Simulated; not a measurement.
PBE against PBE0 for LaCl3, multiplicity 1. Each level is taken at its own relaxed geometries (where no basis is named, def2-TZVP with def2 ECPs; DFT functionals carry a dispersion term only where D3 is named).

The structure compared is the lowest at PBE0 among those that both levels reach and that pass the checks made (modes over 15 cm⁻¹, clear bonding, no singlet with degenerate open orbitals and, where defined, T1 under 0.022 for singlets or 0.03 for open shells and <S²> within 0.1 of the pure value). Its geometry at PBE0:

```xyz
4

La     0.0731    -0.0663    -0.2812
Cl    -2.3249    -1.0721    -0.2460
Cl     0.2974     2.5213    -0.4121
Cl     1.9545    -1.3828     0.9391
```
Charge 0, spin multiplicity 1.

```csv
quantity,PBE,PBE0,PBE − PBE0
mean Cl–La bond (Å),2.607,2.601,+0.006
highest mode (cm⁻¹),323,331,-8
harmonic zero-point energy (kcal/mol),1.62,1.64,-0.02
```

The ab initio and DFT runs are restricted. Only some starts were tried; other isomers or loose complexes may lie lower. Modes are matched by rank, not by symmetry. 

PBE0 is itself an approximate functional, so these are differences between two approximations. Differences are taken before rounding.
Like structures have the same bonds, angles within 12° and torsions within 30°; open shells and d-metal species must also agree within 0.045 Å and 12 % in the top mode, and such a diatomic may not be both longer by over 0.015 Å and stiffer by over 3 % at one level, to screen out the grossest mismatches of electronic state.
Spin–orbit coupling is left out, which matters for heavy atoms.
Bonds are judged by distance (1.2 times the sum of covalent radii, 1.32 for bridging hydrogen, 1.5 where pieces are held stiffly; atoms across a flat four-ring of two O, N, S or halogen bridges, and doubly bridged s-block atoms, are not joined).
